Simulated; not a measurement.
**Molecular dynamics of AgH12O6F**

The input (input.yaml):

```yaml
crystal:
  lattice:
    - [6.073178, 0.0, 0.0]
    - [0.0, 6.073178, 0.0]
    - [0.0, 0.0, 6.073178]
  atoms:
    - { symbol: O, position: [0.77189647, 0.76630674, 0.86433315] }
    - { symbol: H, position: [0.92497953, 0.81376241, 0.83066838] }
    - { symbol: H, position: [0.71391807, 0.7063638, 0.72286846] }
    - { symbol: O, position: [0.20704125, 0.90308768, 0.83310796] }
    - { symbol: H, position: [0.19723383, 1.02220675, 0.71767285] }
    - { symbol: H, position: [0.29868527, 0.79197108, 0.76383565] }
    - { symbol: O, position: [0.70444897, 0.5581368, 0.48673429] }
    - { symbol: H, position: [0.79989622, 0.6492006, 0.39111141] }
    - { symbol: H, position: [0.59463707, 0.49027958, 0.38837654] }
    - { symbol: O, position: [-0.03329472, 0.87727597, 0.27811658] }
    - { symbol: H, position: [0.07006173, 0.86429934, 0.15529357] }
    - { symbol: H, position: [0.03591829, 0.99281861, 0.3768657] }
    - { symbol: O, position: [0.40608292, 0.30758041, 0.22865997] }
    - { symbol: H, position: [0.30012729, 0.24834033, 0.35095546] }
    - { symbol: H, position: [0.30713871, 0.34482042, 0.10627715] }
    - { symbol: O, position: [0.96621171, 0.34411646, 0.92218862] }
    - { symbol: H, position: [0.8894562, 0.49129947, 0.92610935] }
    - { symbol: H, position: [0.98334763, 0.32324454, 0.75919168] }
    - { symbol: Ag, position: [0.66551371, 0.07610484, 0.08665777] }
    - { symbol: F, position: [0.14562564, 0.17445515, 0.51923038] }
basis:
  ecutwfc: 420.0
kpoints:
  mp_grid: { grid: [1, 1, 1] }
hamiltonian:
  xc: pbe
  dispersion: d3bj
scf:
  occupations: { method: fermi_dirac, width: 0.02 }
  lower_state_search: "off"
md:
  timestep: 0.5
  n_steps: 300
  ensemble: nvt_langevin
  temperature: 350.0
  initial_velocities: maxwell_boltzmann
  seed: 44113
  friction: 0.02
```

Run as:

```bash
$ dft run input.yaml --threads 1 --pin off --max-ram 3072MiB --backend cpu --events-out ev --progress --plain --runs-dir out
```

It starts from a partly relaxed structure (largest force component 0.89 eV/Å).

Output, in part (step lines):

```
md step     0: t =     0.00 fs  T =   332.5 K  F+E_penalty+E_count = -11996.72918947 eV  E_kin = 0.859579 eV  (9 SCF iters)
md step     1: t =     0.50 fs  T =   347.4 K  F+E_penalty+E_count = -11996.72104588 eV  E_kin = 0.898189 eV  (8 SCF iters)
md step     2: t =     1.00 fs  T =   333.3 K  F+E_penalty+E_count = -11996.68674966 eV  E_kin = 0.861701 eV  (8 SCF iters)
md step     3: t =     1.50 fs  T =   290.3 K  F+E_penalty+E_count = -11996.64048273 eV  E_kin = 0.750486 eV  (8 SCF iters)
md step     4: t =     2.00 fs  T =   266.0 K  F+E_penalty+E_count = -11996.59806913 eV  E_kin = 0.687593 eV  (8 SCF iters)
md step     5: t =     2.50 fs  T =   253.8 K  F+E_penalty+E_count = -11996.56908640 eV  E_kin = 0.656043 eV  (6 SCF iters)
md step     6: t =     3.00 fs  T =   243.3 K  F+E_penalty+E_count = -11996.55932697 eV  E_kin = 0.629025 eV  (6 SCF iters)
md step     7: t =     3.50 fs  T =   262.7 K  F+E_penalty+E_count = -11996.56619171 eV  E_kin = 0.679211 eV  (6 SCF iters)
[... lines left out ...]
md step   299: t =   149.50 fs  T =   324.0 K  F+E_penalty+E_count = -11996.22637714 eV  E_kin = 0.837543 eV  (6 SCF iters)
md step   300: t =   150.00 fs  T =   325.5 K  F+E_penalty+E_count = -11996.16972972 eV  E_kin = 0.841601 eV  (7 SCF iters)
```

The steps, from the saved trajectory:

```json
{"time (fs)": "0.0", "T (K)": "332", "potential energy less start (eV)": "0.000"}
{"time (fs)": "5.0", "T (K)": "280", "potential energy less start (eV)": "0.150"}
{"time (fs)": "10.0", "T (K)": "263", "potential energy less start (eV)": "0.339"}
{"time (fs)": "15.0", "T (K)": "226", "potential energy less start (eV)": "0.443"}
{"time (fs)": "20.0", "T (K)": "283", "potential energy less start (eV)": "0.356"}
{"time (fs)": "25.0", "T (K)": "238", "potential energy less start (eV)": "0.433"}
{"time (fs)": "30.0", "T (K)": "222", "potential energy less start (eV)": "0.485"}
{"time (fs)": "35.0", "T (K)": "214", "potential energy less start (eV)": "0.516"}
{"time (fs)": "40.0", "T (K)": "251", "potential energy less start (eV)": "0.460"}
{"time (fs)": "45.0", "T (K)": "248", "potential energy less start (eV)": "0.450"}
{"time (fs)": "50.0", "T (K)": "281", "potential energy less start (eV)": "0.373"}
{"time (fs)": "55.0", "T (K)": "257", "potential energy less start (eV)": "0.394"}
{"time (fs)": "60.0", "T (K)": "281", "potential energy less start (eV)": "0.449"}
{"time (fs)": "65.0", "T (K)": "331", "potential energy less start (eV)": "0.488"}
{"time (fs)": "70.0", "T (K)": "335", "potential energy less start (eV)": "0.585"}
{"time (fs)": "75.0", "T (K)": "292", "potential energy less start (eV)": "0.547"}
{"time (fs)": "80.0", "T (K)": "261", "potential energy less start (eV)": "0.537"}
{"time (fs)": "85.0", "T (K)": "253", "potential energy less start (eV)": "0.523"}
{"time (fs)": "90.0", "T (K)": "272", "potential energy less start (eV)": "0.518"}
{"time (fs)": "95.0", "T (K)": "311", "potential energy less start (eV)": "0.392"}
{"time (fs)": "100.0", "T (K)": "323", "potential energy less start (eV)": "0.320"}
{"time (fs)": "105.0", "T (K)": "353", "potential energy less start (eV)": "0.276"}
{"time (fs)": "110.0", "T (K)": "354", "potential energy less start (eV)": "0.390"}
{"time (fs)": "115.0", "T (K)": "284", "potential energy less start (eV)": "0.375"}
{"time (fs)": "120.0", "T (K)": "276", "potential energy less start (eV)": "0.420"}
{"time (fs)": "125.0", "T (K)": "328", "potential energy less start (eV)": "0.292"}
{"time (fs)": "130.0", "T (K)": "281", "potential energy less start (eV)": "0.433"}
{"time (fs)": "135.0", "T (K)": "313", "potential energy less start (eV)": "0.388"}
{"time (fs)": "140.0", "T (K)": "302", "potential energy less start (eV)": "0.462"}
{"time (fs)": "145.0", "T (K)": "317", "potential energy less start (eV)": "0.445"}
{"time (fs)": "150.0", "T (K)": "326", "potential energy less start (eV)": "0.559"}
```

The run went to its last step. A run of 0.15 ps of so small a system gives no equilibrium averages. Limits of this set-up: coarse k mesh.

Mean squared displacements from the first frame to the last, about the centre of mass: O 0.21 Å², H 0.30 Å², Ag 0.01 Å², F 0.17 Å².

Last frame:

```xyz
20
Lattice="6.0732 0.0000 0.0000 0.0000 6.0732 0.0000 0.0000 0.0000 6.0732" Properties=species:S:1:pos:R:3
O 4.757 4.529 4.825
H 5.750 4.612 4.783
H 4.526 4.043 3.883
O 1.625 5.298 5.665
H 1.651 5.907 4.822
H 2.473 4.736 5.585
O 4.156 3.138 2.545
H 4.591 3.786 1.969
H 3.342 2.698 2.027
O -0.263 5.484 1.635
H 0.512 5.395 1.074
H 0.006 5.965 2.422
O 2.100 1.776 1.591
H 1.578 1.310 2.323
H 1.422 2.072 0.902
O 5.912 2.185 5.709
H 5.521 3.048 5.473
H 6.208 1.719 4.908
Ag 4.004 0.524 0.684
F 1.013 0.853 3.616
```

The run took 3.5 min on 1 thread of INTEL(R) XEON(R) PLATINUM 8581C CPU @ 2.30GHz (Emerald Rapids) (shared host), peak memory 0.44 GiB.
